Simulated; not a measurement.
The numbers below are computed, except where a source is named.
Species: a nucleus of charge 83.75 with 82 electrons. Configuration: [Hg] 6p2. Code: a radial shooting solver on a logarithmic mesh with Libxc functionals. Model: scalar-relativistic Kohn-Sham, LDA (Slater exchange, Perdew-Wang correlation), spin-polarised, spherical densities, finite nucleus; open shells are filled with parallel spins first (spin-orbit coupling, left out, can overturn this in heavy ions); Fermi nuclear charge, rms radius 5.5628 fm.

Normalised radial functions P(r) = r R(r), r in bohr:

r,6p up
0.00128,0.0016
0.001478,0.0021
0.001721,0.0027
0.002003,0.0034
0.002332,0.0044
0.002715,0.0056
0.003161,0.0071
0.003679,0.0091
0.004283,0.0115
0.004987,0.0146
0.005805,0.0184
0.006704,0.0228
0.007805,0.0285
0.009086,0.0354
0.01058,0.0435
0.01231,0.0529
0.01434,0.0635
0.01669,0.0749
0.01943,0.0868
0.02262,0.0980
0.02633,0.1073
0.03065,0.1128
0.0354,0.1124
0.04121,0.1039
0.04798,0.0848
0.05586,0.0537
0.06502,0.0112
0.0757,-0.0395
0.08813,-0.0917
0.1026,-0.1350
0.1194,-0.1572
0.139,-0.1469
0.1606,-0.1016
0.1869,-0.0200
0.2176,0.0805
0.2533,0.1723
0.2949,0.2234
0.3434,0.2088
0.3997,0.1215
0.4653,-0.0211
0.5417,-0.1801
0.6307,-0.3059
0.7342,-0.3544
0.8479,-0.3070
0.9871,-0.1621
1.149,0.0510
1.338,0.2876
1.557,0.5011
1.813,0.6544
2.111,0.7255
2.457,0.7102
2.861,0.6219
3.33,0.4872
3.846,0.3469
4.477,0.2140
5.212,0.1145
6.068,0.0523
7.064,0.0200
8.224,0.0062

6p up: eigenvalue -19.438 eV, 4 radial nodes at r = 0.0674, 0.193, 0.456, 1.11 bohr, <r> = 2.53 bohr, 90 % of the charge inside 3.67 bohr.

The calculation behind this took 0.24 s of wall time on one thread (processor not recorded).
